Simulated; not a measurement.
An input meant for SnEt3(NHMe) (C₇H₁₉NSn) (charge 0, singlet).

```yaml
crystal:
  periodic: [false, false, false]
  atoms:
    - {symbol: Sn, position_ang: [0.053318, -0.009512, -0.037557]}
    - {symbol: C, position_ang: [0.020120, -0.156385, 2.128077]}
    - {symbol: C, position_ang: [-1.395627, 0.000975, 2.680164]}
    - {symbol: H, position_ang: [0.703636, 0.603799, 2.543662]}
    - {symbol: H, position_ang: [0.446224, -1.137714, 2.400972]}
    - {symbol: H, position_ang: [-1.426364, -0.111231, 3.778157]}
    - {symbol: H, position_ang: [-1.816248, 0.992862, 2.443953]}
    - {symbol: H, position_ang: [-2.080554, -0.747676, 2.249853]}
    - {symbol: C, position_ang: [2.070176, -0.146325, -0.863591]}
    - {symbol: C, position_ang: [2.778057, -1.437940, -0.463115]}
    - {symbol: H, position_ang: [2.635054, 0.740918, -0.528470]}
    - {symbol: H, position_ang: [1.980899, -0.064481, -1.960582]}
    - {symbol: H, position_ang: [3.784947, -1.515835, -0.909470]}
    - {symbol: H, position_ang: [2.903549, -1.513758, 0.630130]}
    - {symbol: H, position_ang: [2.211685, -2.328130, -0.785499]}
    - {symbol: C, position_ang: [-0.995443, 1.765334, -0.718525]}
    - {symbol: C, position_ang: [-0.410849, 3.060309, -0.157717]}
    - {symbol: H, position_ang: [-2.049602, 1.638248, -0.419150]}
    - {symbol: H, position_ang: [-0.980999, 1.770932, -1.821815]}
    - {symbol: H, position_ang: [-0.970990, 3.947956, -0.499974]}
    - {symbol: H, position_ang: [-0.428789, 3.074550, 0.945239]}
    - {symbol: H, position_ang: [0.638591, 3.205568, -0.464675]}
    - {symbol: N, position_ang: [-1.113569, -1.604940, -0.632224]}
    - {symbol: C, position_ang: [-1.350532, -1.847020, -2.042899]}
    - {symbol: H, position_ang: [-0.877956, -2.469338, -0.146208]}
    - {symbol: H, position_ang: [-2.168406, -2.577445, -2.189959]}
    - {symbol: H, position_ang: [-1.682065, -0.914758, -2.532987]}
    - {symbol: H, position_ang: [-0.478255, -2.218923, -2.625800]}
basis:
  gaussian: {orbitals: STO-3G}
total_charge: 1
magnetization: {spin_polarized: true, initial_magnetization: 2}
hamiltonian: {xc: {name: rPW86-PBE}, dispersion: d3bj, pseudopotentials: {relativity: none}}
scf: {omitted_lower_state_checks: [starts]}
```

```sh
$ dft run in.yaml --threads 2 --pin off --events-out ev --progress --plain --max-ram 32768MiB --backend cuda --devices 0, --max-vram 18GiB
```

Shortened log:

```
Error: a molecule whose nuclei and cores have a total charge of 118 cannot have a net charge of 1 together with 2 unpaired electrons
```

Q: Something in this input is off. What?

A: The number of unpaired electrons doesn't fit the electron count. The input was rejected before any iteration.

Run time: the run behind this (28 atoms in its input) lasted 0.05 s of wall time on one NVIDIA H100 GPU, with 2 threads of AMD EPYC 7R13. The host and GPU were shared, and the program was a development build.
